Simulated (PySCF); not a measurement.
Molfile (atoms numbered from 1):
```
C6H9N3OSi
     RDKit          3D

 20 20  0  0  0  0  0  0  0  0999 V2000
    3.6987   -0.6330   -0.0413 C   0  0  0  0  0  0  0  0  0  0  0  0
    2.6536    0.1785   -0.0500 C   0  0  0  0  0  0  0  0  0  0  0  0
    1.3447   -0.2881   -0.0845 N   0  0  0  0  0  0  0  0  0  0  0  0
    1.0626   -1.6104   -0.1150 N   0  0  0  0  0  0  0  0  0  0  0  0
   -0.1948   -1.7691   -0.1437 N   0  0  0  0  0  0  0  0  0  0  0  0
   -0.7856   -0.5493   -0.1327 C   0  0  0  0  0  0  0  0  0  0  0  0
   -2.1909   -0.2089   -0.1547 C   0  0  0  0  0  0  0  0  0  0  0  0
   -3.1784   -1.3330   -0.1947 C   0  0  0  0  0  0  0  0  0  0  0  0
   -2.5017    0.9725   -0.1392 O   0  0  0  0  0  0  0  0  0  0  0  0
    0.2034    0.4312   -0.0940 C   0  0  0  0  0  0  0  0  0  0  0  0
   -0.2222    2.2620   -0.0676 Si  0  0  0  0  0  4  0  0  0  0  0  0
    4.7006   -0.2473   -0.0135 H   0  0  0  0  0  0  0  0  0  0  0  0
    3.5662   -1.7005   -0.0612 H   0  0  0  0  0  0  0  0  0  0  0  0
    2.7258    1.2555   -0.0298 H   0  0  0  0  0  0  0  0  0  0  0  0
   -3.0263   -1.9717    0.6730 H   0  0  0  0  0  0  0  0  0  0  0  0
   -4.1945   -0.9482   -0.2072 H   0  0  0  0  0  0  0  0  0  0  0  0
   -2.9914   -1.9402   -1.0781 H   0  0  0  0  0  0  0  0  0  0  0  0
   -0.9089    2.5593    1.1798 H   0  0  0  0  0  0  0  0  0  0  0  0
    1.0906    2.9431   -0.0269 H   0  0  0  0  0  0  0  0  0  0  0  0
   -0.8567    2.6085   -1.3299 H   0  0  0  0  0  0  0  0  0  0  0  0
  1  2  2  0
  2  3  1  0
  3  4  1  0
  4  5  2  0
  5  6  1  0
  6  7  1  0
  7  8  1  0
  7  9  2  0
  6 10  2  0
 10 11  1  0
 10  3  1  0
  1 12  1  0
  1 13  1  0
  2 14  1  0
  8 15  1  0
  8 16  1  0
  8 17  1  0
 11 18  1  0
 11 19  1  0
 11 20  1  0
M  END
```

Rapidly exchanging positions averaged, isolated molecule, a single conformation, non-relativistic. Geometry: GFN2-xTB; shieldings: GIAO PBE0/pcSseg-1; PySCF.

δ = σ(ref) − σ, references computed at the same level: TMS for 13C (186.93 ppm) and 1H (31.72 ppm) and 29Si (349.16 ppm); NH3 for 15N (267.73 ppm); 17O (336.08 ppm) vs H2O.

| atoms | nucleus | count | Hirshfeld charge | δ (ppm) |
| --- | --- | --- | --- | --- |
| C10 | 13C | 1 | -0.05 | 145.3 |
| H15/H16/H17 | 1H | 3 | 0.06 | ? |
| N5 | 15N | 1 | -0.11 | 389.5 |
| C7 | 13C | 1 | 0.16 | 201.0 |
| H18/H19/H20 | 1H | 3 | -0.08 | 4.59 |
| H13 | 1H | 1 | 0.05 | 7.18 |
| H14 | 1H | 1 | 0.06 | 7.64 |
| C8 | 13C | 1 | -0.12 | 28.6 |
| H12 | 1H | 1 | 0.06 | 5.60 |
| Si11 | 29Si | 1 | 0.30 | ? |
| C6 | 13C | 1 | -0.02 | ? |
| O9 | 17O | 1 | -0.20 | 600.5 |
| N3 | 15N | 1 | 0.05 | 289.8 |
| C2 | 13C | 1 | 0.00 | 135.1 |
| C1 | 13C | 1 | -0.09 | ? |
| N4 | 15N | 1 | -0.05 | ? |

Question: Estimate the values marked ?.

Answer: 
- C6: 162.0 ppm, substituted aromatic carbon next to a ring nitrogen
- C1: 114.2 ppm, terminal =CH2 carbon; the olefinic region
- H15/H16/H17: 2.91 ppm, hydrogen on a methyl carbon α to a carbonyl; α to C=O
- N4: 409.6 ppm, pyridine-type nitrogen of an azole
- Si11: -97.5 ppm, silicon bonded to C, 3 H

Shifts are as computed. Against solution values, carbons near 30 ppm lie about +3 ppm off and those near 130 ppm about +5 ppm. Of 1211 compounds with measured shifts, 218 miss one by over three times the rms of a fit or turn the order of signals round; such compounds aren't used in these exercises. Unscaled 17O shifts of doubly bonded oxygen tend to come out too high, by tens of ppm or more. Experimental scales use liquid or dissolved standards, which lie at an offset from isolated NH3 (liquid NH3: subtract about 20 ppm) and H2O (liquid H2O: subtract about 36 ppm). Unscaled 15N shifts of sp2 nitrogen come out 20 to 40 ppm too high even then.

The PBE0/pcSseg-1 NMR shielding run behind this (20 atoms in its input) took 52 s on one thread (processor not recorded).
